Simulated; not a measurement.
Harmonic frequencies (cm⁻¹) at PBE0-D4/def2-TZVP from the program: 50, 67, 73, 98, 125, 227, 268, 333, 421, 554, 626, 660, 706, 740, 772, 1111, 1175, 1197, 1473, 1488, 1499, 1930, 1954, 2086, 3005, 3073, 3109.

Each molecule was computed in one conformer, which needn't be the lowest.

Problem. Which molecule is it?
A. `C[O][GeH]([F])[AlH2]`
B. `F[SiH2][CH2][AlH2]`
C. `C/C(O)=C/Br`
D. `C[CH]1N=[CH][Zn]1`

Solution. A.

Wall times of runs on species here: PBE0-D4/def2-TZVP vibrational analysis (4 runs), 2.1 to 3.2 min each. They ran on 2 to 4 threads of Arm Neoverse V1 or Intel Xeon 6975P-C. Shared hosts; development build.
